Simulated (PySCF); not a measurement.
Fm+ (fermium, charge +1) across methods

[Rn] 5f12 7s1, one real determinant. All numbers are calculated (PySCF 2.14, the spin-free X2C one-electron Hamiltonian (Gaussian nucleus), in cc-pVDZ-X2C).

| method | E (hartree) | mean ε 5f α (eV) | mean ε 5f β (eV) | mean ε 7s α (eV) | Σ⟨r²⟩ (bohr²) | ⟨S²⟩ |
| --- | --- | --- | --- | --- | --- | --- |
| UHF | -34717.95958 | -20.058 | -18.227 | -11.573 | 67.84 | 3.752 |
| LDA | -34709.20 | -12.427 | -11.260 | -10.184 | 67.05 | 3.750 |
| PBE0 | -34728.07 | -14.384 | -13.100 | -10.423 | 67.13 | 3.751 |
| PBE | -34729.33 | -12.203 | -11.063 | -9.895 | 67.24 | 3.750 |
| r2SCAN | -34727.78 | -12.363 | -11.148 | -9.999 | 67.16 | 3.752 |

⟨L²⟩ = 24.04 against 30 for a pure H term, so this real determinant mixes terms. Spin-orbit coupling, absent here, splits the open shell strongly.
